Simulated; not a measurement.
Program: an electronic-structure code.

input.yaml

```yaml
crystal:
  lattice:
    - [7.67918, 0.0, 0.0]
    - [0.0, 7.67918, 0.0]
    - [0.0, 0.0, 20.79802]
  atoms:
    - { symbol: H, position: [0.409392, 0.0, 0.0480815] }
    - { symbol: H, position: [0.090608, 0.0, 0.0480815] }
    - { symbol: H, position: [0.909392, 0.0, 0.0480815] }
    - { symbol: H, position: [0.590608, 0.0, 0.0480815] }
    - { symbol: H, position: [0.409392, 0.5, 0.0480815] }
    - { symbol: H, position: [0.090608, 0.5, 0.0480815] }
    - { symbol: H, position: [0.909392, 0.5, 0.0480815] }
    - { symbol: H, position: [0.590608, 0.5, 0.0480815] }
    - { symbol: Si, position: [0.25, 0.0, 0.089696] }
    - { symbol: Si, position: [0.75, 0.0, 0.089696] }
    - { symbol: Si, position: [0.25, 0.5, 0.089696] }
    - { symbol: Si, position: [0.75, 0.5, 0.089696] }
    - { symbol: Si, position: [0.25183325, 0.24981023, 0.15281452] }
    - { symbol: Si, position: [0.74906109, 0.25006258, 0.15229534] }
    - { symbol: Si, position: [0.2427495, 0.74960255, 0.15568231] }
    - { symbol: Si, position: [0.7571614, 0.75022924, 0.155786] }
    - { symbol: Si, position: [-0.00015921, 0.24789072, 0.2147041] }
    - { symbol: Si, position: [0.50123734, 0.24970282, 0.21617551] }
    - { symbol: Si, position: [0.00014311, 0.74930125, 0.22737032] }
    - { symbol: Si, position: [0.4997649, 0.74954917, 0.21599276] }
    - { symbol: Si, position: [0.00191825, 0.01509062, 0.28706652] }
    - { symbol: Si, position: [0.49653504, -0.01309918, 0.2831923] }
    - { symbol: Si, position: [-0.0015528, 0.48191331, 0.2861696] }
    - { symbol: Si, position: [0.49969012, 0.51312895, 0.28401129] }
    - { symbol: Si, position: [0.25425581, 0.08152763, 0.34718389], spin: 0.2 }
    - { symbol: Si, position: [0.74446246, 0.07769869, 0.34412916] }
    - { symbol: Si, position: [0.25280297, 0.41580187, 0.34426279] }
    - { symbol: Si, position: [0.74511781, 0.41664498, 0.34513156] }
    - { symbol: F, position: [0.755551, -0.00089833, 0.41601593] }
    - { symbol: F, position: [0.24093373, 0.49671309, 0.41575629] }
    - { symbol: F, position: [0.76070897, 0.49362897, 0.41703985] }
    - { symbol: Ni, position: [0.49999986, 0.24932341, 0.32743674], spin: 0.12 }
magnetization:
  spin_polarized: true
basis:
  ecutwfc: 420.0
kpoints:
  mp_grid: { grid: [2, 2, 1] }
hamiltonian:
  xc: pbesol
  pseudopotentials: { kind: paw, paw: { folder: soft_1 } }
scf:
  occupations: { method: gaussian, width: 0.05 }
  lower_state_search: "off"
  max_iter: 58
neb:
  images: 2
  f_tol: 0.05
  max_iterations: 8
  order_check: false
  climbing: false
  constraints: [{ sites: [0, 1, 2, 3, 4, 5, 6, 7, 8, 9, 10, 11] }]
  final_atoms:
    - { symbol: H, position: [0.40939201, 0.0, 0.0480815] }
    - { symbol: H, position: [0.09060797, 0.0, 0.0480815] }
    - { symbol: H, position: [0.90939198, 0.0, 0.0480815] }
    - { symbol: H, position: [0.59060795, 0.0, 0.0480815] }
    - { symbol: H, position: [0.40939201, 0.49999998, 0.0480815] }
    - { symbol: H, position: [0.09060797, 0.49999998, 0.0480815] }
    - { symbol: H, position: [0.90939198, 0.49999998, 0.0480815] }
    - { symbol: H, position: [0.59060795, 0.49999998, 0.0480815] }
    - { symbol: Si, position: [0.24999999, 0.0, 0.08969604] }
    - { symbol: Si, position: [0.74999997, 0.0, 0.08969604] }
    - { symbol: Si, position: [0.24999999, 0.49999998, 0.08969604] }
    - { symbol: Si, position: [0.74999997, 0.49999998, 0.08969604] }
    - { symbol: Si, position: [0.24925676, 0.24955886, 0.15410943] }
    - { symbol: Si, position: [0.74972802, 0.25060467, 0.15251985] }
    - { symbol: Si, position: [0.25665845, 0.74976114, 0.15541776] }
    - { symbol: Si, position: [0.74431594, 0.74984814, 0.15464079] }
    - { symbol: Si, position: [-0.00350418, 0.25497842, 0.21622515] }
    - { symbol: Si, position: [0.50164449, 0.24528644, 0.21568808] }
    - { symbol: Si, position: [-0.00087264, 0.74778486, 0.2160512] }
    - { symbol: Si, position: [0.50243684, 0.74556562, 0.22458195] }
    - { symbol: Si, position: [-0.01005927, -0.00813827, 0.27973221] }
    - { symbol: Si, position: [0.5095641, 0.0053947, 0.28602598] }
    - { symbol: Si, position: [-0.0045685, 0.51194768, 0.28480088] }
    - { symbol: Si, position: [0.50482109, 0.48380944, 0.28476442] }
    - { symbol: Si, position: [0.24689951, 0.10716315, 0.32058491] }
    - { symbol: Si, position: [0.75146273, 0.08496969, 0.34776195] }
    - { symbol: Si, position: [0.24829832, 0.41942236, 0.33949271] }
    - { symbol: Si, position: [0.74904529, 0.41536127, 0.34706141] }
    - { symbol: F, position: [0.74104391, -0.0021547, 0.41818293] }
    - { symbol: F, position: [0.26277329, 0.48274693, 0.41333464] }
    - { symbol: F, position: [0.73312725, 0.49728019, 0.41817322] }
```

Command:

```bash
$ dft run input.yaml --threads 4 --pin off --max-ram 10240MiB --backend cpu --events-out ev --progress --plain --runs-dir out
```

What does the program answer?

The input was rejected before any iteration.

```
Error: invalid value for `neb.final_atoms`: lists 31 atoms but crystal.atoms has 32 — the final endpoint must contain the same atoms in the same order
```

Cost: the PBEsol path search behind this (32 atoms in its input) lasted 0.02 s of wall time on 4 threads of Intel Xeon 6975P-C (Granite Rapids). The host was shared, so the time is rough. The program was a development build.
